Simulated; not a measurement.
Results of a calculation; reference values are marked as such.
Cr, configuration [Ar] 3d5 4s1 (the NIST ground configuration). Level of theory: non-relativistic Kohn-Sham, SOGGA, spin-polarised, spherical densities, point nucleus; open shells are filled with parallel spins first (a radial shooting solver on a logarithmic mesh with Libxc functionals).

Radial electron density D(r) = 4 pi r^2 rho(r):

```
   r/bohr * D(r) (the largest magnitude, 30.9, reaches the edge; | marks zero)
 0.005415 |    *
 0.007164 |       *
 0.009403 |           *
  0.01234 |                 *
   0.0162 |                        *
  0.02127 |                                 *
  0.02791 |                                          *
  0.03664 |                                                *
  0.04809 |                                                  *
  0.06363 |                                             *
  0.08352 |                                       *
   0.1096 |                                       *
   0.1439 |                                              *
   0.1889 |                                                      *
   0.2479 |                                                   *
   0.3254 |                                   *
   0.4271 |                    *
   0.5651 |                  *
   0.7418 |                       *
   0.9737 |                    *
    1.278 |           *
    1.678 |     *
    2.202 |  *
     2.89 |*
    3.794 |*
    5.019 *
    6.588 *
    8.648 *
    11.35 *
```

D(r) has 3 maxima, at r = 0.0447, 0.206, 0.785 bohr, and minima at 0.0996, 0.501 bohr, inside which lie 2.14, 10.57 electrons.

The calculation behind this took 0.14 s on one thread of Arm Neoverse V2. The host was shared with other jobs.
